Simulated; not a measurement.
Input file:

```yaml
crystal:
  periodic: [false, false, false]
  atoms:
    - { symbol: C, position_ang: [0.0337, -0.9884, 1.4932] }
    - { symbol: C, position_ang: [0.9493, -0.6994, 0.5947] }
    - { symbol: O, position_ang: [0.7504, 0.0655, -0.5868] }
    - { symbol: B, position_ang: [-0.4281, 0.614, -1.1153] }
    - { symbol: O, position_ang: [-0.4873, 1.3974, -2.3494] }
    - { symbol: H, position_ang: [0.2035, -1.5225, 2.3575] }
    - { symbol: H, position_ang: [-0.9907, -0.5585, 1.3732] }
    - { symbol: H, position_ang: [1.9766, -1.0821, 0.7861] }
    - { symbol: H, position_ang: [-1.5346, 0.3833, -0.5576] }
    - { symbol: H, position_ang: [-0.60095, 0.66889, -3.04293] }
basis:
  gaussian: { orbitals: STO-3G }
hamiltonian:
  xc: revpbe
  dispersion: d4
relax:
  f_tol: 0.015
  max_steps: 40
```

Command:

```bash
$ dft run input.yaml --threads 1 --pin off --max-ram 2048MiB --backend cpu --events-out ev --progress --plain --runs-dir out
```

Hardware: 1 thread of Intel(R) Xeon(R) Platinum 8488C (Sapphire Rapids), with other jobs on the host.

**Question.** Roughly how long does this run take, and how much memory?

**Answer.** 28 s, with a peak of 0.19 GiB, for 20 ionic steps.
